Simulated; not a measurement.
Basis sets compared for [OsCp(C5H4CH2OH)]+ (C11H12OOs⁺). Total charge 1; doublet. Geometry r2SCAN-D4/def2-SVP. The program on 2 threads of AMD EPYC 7R13 on a shared host and a share (18 GiB) of an NVIDIA H100 80GB HBM3; times are rough, and most runs start from earlier orbitals.

```xyz
25

C    -1.133   -2.160   -0.110
C    -0.145   -2.062   -1.139
C    -0.562   -1.092   -2.109
C    -1.852   -0.610   -1.696
C    -2.202   -1.265   -0.462
C     1.145    1.120    1.010
C     2.474    0.440    1.141
C     0.732    1.867   -0.153
C    -0.668    2.140   -0.008
C    -1.117    1.533    1.219
C     0.006    0.897    1.847
O     2.517   -0.483    0.058
Os   -0.398   -0.040   -0.155
H    -1.103   -2.817    0.758
H     0.819   -2.573   -1.136
H    -0.027   -0.809   -3.014
H    -2.461    0.118   -2.234
H    -3.121   -1.118    0.107
H     3.292    1.182    1.075
H     2.539   -0.065    2.121
H     3.305   -1.040    0.141
H     1.376    2.199   -0.967
H    -1.282    2.714   -0.703
H    -2.134    1.559    1.612
H    -0.001    0.362    2.797
```

In the def2 sets Os takes a core potential; there is no spin–orbit coupling. Single mean-field runs in def2-TZVP are fitted with def2-universal-jkfit.

```csv
level,functions,energy (Eh),HOMO (eV),LUMO (eV),wall time
PBE-D4/def2-SVP,260,-591.1763,-9.48,-8.86,8.5 s
PBE0-D4/def2-SVP,260,-591.1663,-10.79,-7.70,13 s
```

Task: Estimate the rows for PBE-D4/def2-TZVP (with forces), PBE0-D4/def2-TZVP.

Result: 
```
                         level  functions  energy (Eh)  HOMO (eV)  LUMO (eV)  wall time
PBE-D4/def2-TZVP (with forces)        484    -591.7354      -9.41      -8.80       12 s
             PBE0-D4/def2-TZVP        484    -591.7236     -10.66      -7.58       13 s
```
